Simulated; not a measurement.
The numbers are results of CAM-B3LYP-D3(BJ)/def2-SVP // B3LYP-D3(BJ)/def2-SVP, not measurements. All species are isolated molecules in the gas phase. One relaxed conformer stands for a flexible species; it need not be the lowest.  In the def2 sets, heavy atoms carry core potentials.

Reference species: adamantane-like cage (HSn)3(isopropylSn)O6 (neutral, multiplicity 1).

- HOMO–LUMO gap: 8.42 eV
- HOMO: -9.09 eV
- LUMO: -0.67 eV

After one change: the HOMO–LUMO gap drops by 1.14 eV; the HOMO increases by 1.02 eV; the LUMO falls by 0.12 eV.

Q: What was changed between the two runs? The new species is one of these.
A. adamantane-like cage (HSn)3(methylSn)O6
B. adamantane-like cage (HSn)3(phenylSn)O6
C. adamantane-like cage (HSn)3(benzylSn)O6
D. adamantane-like cage (HSn)3(n-butylSn)O6

A: C, adamantane-like cage (HSn)3(benzylSn)O6
